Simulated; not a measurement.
System: C2H10OSi2 (charge 0, singlet). SMILES: C[SiH2]O[SiH2]C

Atoms: C1, Si2, O3, Si4, C5, H6, H7, H8, H9, H10, H11, H12, H13, H14, H15. Bonds: C1-Si2, C1-H6, C1-H7, C1-H8, Si2-O3, Si2-H9, Si2-H10, O3-Si4, Si4-C5, Si4-H11, Si4-H12, C5-H13, C5-H14, C5-H15.

Optimised bond lengths (Å) and angles (degrees) at several levels: HF/def2-TZVP with the program; PBE/def2-TZVP with the program; r2SCAN/def2-TZVP with the program; PBE0/def2-TZVP with the program; wB97X-V/def2-TZVP with the program.

```
coordinate  HF/def2-TZVP  PBE/def2-TZVP  r2SCAN/def2-TZVP  PBE0/def2-TZVP  wB97X-V/def2-TZVP
----------  ------------  -------------  ----------------  --------------  -----------------
C1-Si2             1.866          1.869             1.857           1.858              1.861
C1-H6              1.085          1.099             1.093           1.092              1.094
C1-H7              1.086          1.101             1.093           1.093              1.095
Si2-O3             1.617          1.657             1.641           1.639              1.642
Si2-H9             1.479          1.500             1.489           1.490              1.488
O3-Si4             1.617          1.657             1.641           1.639              1.642
Si4-C5             1.866          1.869             1.857           1.858              1.861
Si2-C1-H6          111.0          111.0             111.0           111.0              110.9
Si2-C1-H7          110.5          110.2             110.6           110.2              110.5
H6-C1-H7           108.0          108.1             108.0           108.1              108.1
H6-C1-H8           108.1          108.3             108.2           108.3              108.3
C1-Si2-O3          109.9          108.9             109.0           109.2              109.0
```
